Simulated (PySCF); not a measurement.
**Electronic absorption of fac-W(CS)3(CO)3**

Species: fac-W(CS)3(CO)3, C6O3S3W (singlet state).
SMILES: `[O+]#[C-]->[W](<-[C-]#[O+])(<-[C-]#[O+])(<-[C-]#[S+])(<-[C-]#[S+])<-[C-]#[S+]`

Computed, not measured: TDDFT CAM-B3LYP/def2-SVPD, vertical, gas phase, core orbitals frozen in the response, def2 core potentials past Kr in PySCF 2.14.0, density-fitted response routines. Geometry: PBE0-D3(BJ)/def2-SVP; no solvent, vibrations or thermal averaging. Spin–orbit coupling is left out.

What does the calculation give for the low-lying excited states?

```csv
state,E (eV),λ (nm),ν̃ (cm⁻¹),f,"main configurations (H = HOMO, L = LUMO)"
S1,2.77,448.0,22320,0.0000,"H-2/H-1/H→L/L+1 (≥54%), H-2/H-1/H→L+2 (≥19%)"
S2,2.77,447.8,22330,0.0000,"H-2/H-1/H→L/L+1 (≥61%), H-2/H-1/H→L+2 (≥18%)"
S3,2.87,432.7,23110,0.0000,H-2/H-1/H→L/L+1 (≥80%)
S4,2.92,424.1,23580,0.0001,"H-2/H-1/H→L/L+1 (≥57%), H-2/H-1/H→L+2 (≥14%)"
S5,2.97,417.2,23970,0.0005,"H-2/H-1/H→L+2 (≥50%), H-2/H-1/H→L/L+1 (≥22%)"
S6,2.97,417.2,23970,0.0005,"H-2/H-1/H→L+2 (≥43%), H-2/H-1/H→L/L+1 (≥22%)"
S7,3.19,388.2,25760,0.0000,"H-2/H-1/H→L+3 (≥38%), H-2/H-1/H→L+5 (≥15%), H-2/H-1/H→L+4 (≥12%)"
S8,3.23,383.6,26070,0.0022,"H-2/H-1/H→L+3 (≥56%), H-2/H-1/H→L+5 (≥15%)"
S9,3.23,383.6,26070,0.0022,"H-2/H-1/H→L+3 (≥56%), H-2/H-1/H→L+4 (≥10%)"
```

Triplets (Tamm–Dancoff): T1 2.60 eV, H-2/H-1/H→L/L+1 (≥62%); T2 2.60 eV, H-2/H-1/H→L/L+1 (≥65%), H-2/H-1/H→L+3 (≥11%); T3 2.64 eV, H-2/H-1/H→L/L+1 (≥58%), H-2/H-1/H→L+2 (≥12%).

The lowest singlet level (S1/S2) lies at 2.77 eV (448 nm, visible) and is dark (f under 0.0005). The strongest level in the table is S8/S9 at 3.23 eV (384 nm, f = 0.0044 summed). It is the last of those listed, so stronger ones may follow. S1/S2, S5/S6 and S8/S9 lie within about 0.01 eV of each other in each set; the point group C3v has degenerate representations, and within a degenerate level the listed configurations can mix freely. Löwdin shares by element: HOMO (one of a set within 0.03 eV) tungsten 39%, sulfur 21% or more, carbon 8% or more (atoms not listed hold the other 32%); LUMO (one of a set within 0.03 eV) carbon 40% or more, sulfur 12% or more (atoms not listed hold the other 48%). Of the 9 states listed, none reaches f = 0.01 and 5 stay under 0.0005. The listed states span 0.46 eV, and the widest gap between neighbours is 0.22 eV (S6 to S7). Orbital energies (eV): HOMO-3 -10.86, HOMO-2 -7.60, HOMO-1 -7.59, HOMO -7.59, LUMO -1.57, LUMO+1 -1.57, LUMO+2 -1.45. 9 computed singlets (S1 to S9) lie in the visible range (380 to 750 nm), the largest f among them at 384 nm, f = 0.0022; light of that wavelength is violet, and its complementary colour is yellow-green; a Tamm–Dancoff triplet lies at 477 nm, without intensity as long as spin–orbit coupling is left out. Orbitals of the list HOMO-3 to LUMO+2 that lie within 0.01 eV of each other are written together with a slash and their weights summed (≥ marks a lower bound); for degenerate orbitals outside that list single weights are arbitrary. Only the lowest 10 singlets were computed, as vertical energies without vibronic structure. The highest level found (3.39 eV, f 0.016 so far) is left out, since the window may have cut off a degenerate partner.

Time: 8.1 min of wall time (with the writing of density and orbital grids); peak memory 1.9 GiB. Hardware: Intel Xeon 6975P-C, one thread, shared host.
